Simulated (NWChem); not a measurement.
```tsv
	SMILES	formula	geometry optimised at
A	[Cl][ZrH2][Cl]	ZrH2Cl2	PBE0/def2-SVP
B	[Cl][TiH2][Cl]	TiH2Cl2	PBE0/def2-SVP
C	N[Te]Cl	NH2TeCl	PBE0/def2-SVP
D	[Cl][Zn][NH2]	ZnNH2Cl	PBE0/def2-SVP
```

Q: Rank by vertical ionisation energy (ΔSCF), lowest first, as NWChem gives it at B3LYP/def2-SVP; def2 core potentials past Kr. Flexible species stand in one conformer each, which need not be the lowest.

A: C (8.47 eV), D (9.36 eV), A (10.92 eV), B (11.44 eV)
